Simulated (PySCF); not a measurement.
Predicted microwave data (PBE0/def2-SVPD in PySCF (dipole) on a GFN2-xTB geometry, gas phase) for one isomer of C4H12OSi2:

| Quantity | Value |
| --- | --- |
| Rotational constants | A = 2768, B = 990.3, C = 833.1 MHz |
| Dipole components | \|μa\| = 0.79 D, \|μb\| = 0.47 D, \|μc\| = 0.14 D |
| Inertial defect | -86.29 u·Å² |
| κ | -0.84 |

Question: Which structure is it? (One computed conformer of each.)
A. `[O:1]=[C:2]([CH2:3][SiH3:4])[CH2:5][CH2:6][SiH3:7]` with O1–C2–C3–Si4 87°, O1–C2–C5–C6 -29°, C2–C5–C6–Si7 45°
B. `[CH3:1][C@@H:2]1[CH2:3][C@H:4]1[SiH2:5][O:6][SiH3:7]` with C3–C4–Si5–O6 34°
C. `[SiH3:1][O:2][SiH2:3][CH:4]1[CH2:5][CH2:6][CH2:7]1` with Si1–O2–Si3–C4 -4°, O2–Si3–C4–C5 171°, Si3–C4–C5–C6 -104°, C4–C5–C6–C7 -13°, C5–C6–C7–C4 13°, Si3–C4–C7–C6 104°
D. `[CH3:1][CH2:2][SiH2:3][O:4][C@@H:5]1[CH2:6][SiH2:7]1` with C1–C2–Si3–O4 -177°, C2–Si3–O4–C5 -177°, Si3–O4–C5–C6 -164°

Answer: B. It is C[C@@H]1C[C@H]1[SiH2]O[SiH3], an asymmetric top, point group C1. The candidates at the same level (rigid rotor, commonest isotopes):

```
                      SMILES  A (MHz)  B (MHz)  C (MHz)  μa (D)  μb (D)  μc (D)  Δ (u·Å²)  point group                        rotor
    CC[SiH2]O[C@@H]1C[SiH2]1     5445    662.7    654.9    0.27    0.04    0.05    -83.75           C1  near-prolate asymmetric top
        O=C(C[SiH3])CC[SiH3]     3697    853.8    823.2    3.32    2.16    1.22   -114.72           C1  near-prolate asymmetric top
         [SiH3]O[SiH2]C1CCC1     4006    861.9    769.3    0.69    0.62    0.40    -55.61           C1  near-prolate asymmetric top
C[C@@H]1C[C@H]1[SiH2]O[SiH3]     2768    990.3    833.1    0.79    0.47    0.14    -86.29           C1               asymmetric top
```

`CC[SiH2]O[C@@H]1C[SiH2]1` has A 97 % too high; `[SiH3]O[SiH2]C1CCC1` has A 45 % too high; `O=C(C[SiH3])CC[SiH3]` has A 34 % too high. No structure here is proved a minimum.

Timing: 4 timed runs behind this (TDDFT PBE0/def2-SVPD; inputs of 19 atoms) took 54 to 95 s of wall time each, on one thread of various Arm Neoverse processors (where recorded). Some hosts were shared, so the times are rough.
